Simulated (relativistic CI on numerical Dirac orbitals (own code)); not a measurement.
## Rn LXXXII: computed level list

Computed by Dirac-Coulomb-Breit CI, KLI orbitals optimised for each configuration, a model potential for QED, unscaled Slater integrals (own radial code, finite nucleus).

Configurations in the expansion (outside the closed core 1s2): 2s²2p, 2s2p², 2p³, 2s²3s, 2p²3s, 2s²3p, 2p²3p, 2p²3d, 2s²3d, 2s2p3s, 2s2p3p, 2s2p3d, 2s²4s, 2s²4p, 2s²4d, 2s²4f. Levels of other configurations are missing.

The lowest level is 2s²2p ²P°1/2, with 100 % of that term; Hund's rules for 2s²2p give ²P° with J = 1/2, in agreement.

```
No.  Configuration  Term    J   E (eV)    %  Landé g  Lifetime (s)
  1          2s²2p   ²P°  1/2      0.0  100    0.594              
  2      2s2p²(3P)    ⁴P  1/2    358.5   47    1.974      2.50e-11
  3          2s²2p   ²P°  3/2   2950.8   99    1.283      2.91e-12
  4      2s2p²(3P)    ⁴P  3/2   3205.2   89    1.598      1.51e-12
  5      2s2p²(1D)    ²D  5/2   3248.5   65    1.282      7.00e-11
  6      2s2p²(3P)    ²P  1/2   3342.3   68    1.275      1.69e-14
  7      2s2p²(1D)    ²D  3/2   3343.3   60    0.963      1.80e-14
  8            2p³   ²P°  3/2   3710.8   49    1.291      2.39e-14
  9      2s2p²(3P)    ⁴P  5/2   6174.3   65    1.405      7.51e-14
 10      2s2p²(1S)    ²S  1/2   6310.4   68    1.909      2.16e-14
 11      2s2p²(3P)    ²P  3/2   6311.1   58    1.154      1.14e-14
 12            2p³   ⁴S°  3/2   6598.4   56    1.421      1.17e-14
 13            2p³   ²D°  5/2   6620.7  100    1.146      1.21e-14
 14            2p³   ²P°  1/2   6694.6  100    0.594      1.11e-14
 15            2p³   ²P°  3/2   9603.3   51    1.276      7.79e-15
 16          2s²3s    ²S  1/2  15237.6   98    1.972      1.53e-15
 17          2s²3p   ²P°  1/2  15352.9   97    0.646      3.99e-14
 18         2s2p3s   ⁴P°  1/2  15478.6   86    2.344      1.70e-15
 19         2s2p3s   ⁴P°  3/2  15511.0   57    1.506      1.54e-15
 20         2s2p3s   ²P°  1/2  15552.8   95    0.656      1.86e-15
 21         2s2p3p    ⁴D  1/2  15575.3   72    0.245      2.38e-15
 22         2s2p3p    ⁴D  3/2  15607.6   38    1.061      9.69e-16
 23         2s2p3p    ⁴P  1/2  15670.5   44    1.878      1.73e-15
 24      2p²(3P)3s    ⁴P  1/2  15902.3   45    1.973      1.93e-15
 25      2p²(1S)3p   ²P°  1/2  15990.9   46    0.636      6.04e-16
 26          2s²3p   ²P°  3/2  16224.1   98    1.312      3.26e-14
 27          2s²3d    ²D  3/2  16291.5   98    0.778      2.84e-16
 28         2s2p3p    ⁴P  3/2  16463.7   31    1.380      3.21e-15
 29         2s2p3p    ²D  5/2  16493.2   32    1.268      1.39e-15
 30         2s2p3p    ²D  3/2  16505.6   42    1.231      1.44e-15
 31         2s2p3p    ²P  1/2  16509.7   45    1.336      8.92e-16
 32         2s2p3d   ⁴F°  3/2  16517.8   68    0.576      1.08e-15
 33          2s²3d    ²D  5/2  16520.1   75    1.208      4.32e-16
 34         2s2p3d   ⁴F°  5/2  16553.6   38    0.982      1.82e-15
 35         2s2p3d   ²P°  3/2  16573.3   30    1.122      2.41e-16
 36         2s2p3d   ⁴D°  1/2  16577.6   52    0.445      2.33e-16
 37         2s2p3d   ⁴P°  5/2  16749.1   32    1.290      3.32e-16
 38         2s2p3d   ²F°  7/2  16783.2   42    1.207      3.37e-16
 39         2s2p3d   ²F°  5/2  16796.7   45    1.073      3.35e-16
 40         2s2p3d   ²P°  3/2  16796.9   38    1.135      3.47e-16
 41      2p²(1S)3p   ²P°  3/2  16883.1   33    1.306      1.18e-15
 42      2p²(1S)3d    ²D  3/2  16930.6   43    0.776      1.76e-15
 43      2p²(1S)3d    ²D  5/2  17164.0   36    1.180      3.38e-16
 44         2s2p3s   ⁴P°  5/2  18439.4  100    1.550      2.30e-15
 45         2s2p3s   ²P°  3/2  18474.9   75    1.372      1.33e-15
```

Energies count from the lowest computed level; ° marks odd parity; lifetimes are radiative, by E1, M1, E2, M2 decay to levels of this space only. Percentages are summed over parent terms; the parents shown are those of the largest component, closed shells are left out there.

The mean weight of the leading LS term, summed over parents, in these 45 levels is 62 %, and that of the leading jj configuration (from the same eigenvectors) 98 %, so jj coupling describes them better and the LS labels are nominal.

At this charge energies of transitions that change n are usually good to better than 1 %, and those within a shell (Δn = 0) to a few per cent.

LS names give the leading component of a level, which can be under half, so a name can repeat, a term be missing and a line seem to break the LS rules.

Timing: the run behind this needed 0.34 s of wall time on one thread (processor not recorded).
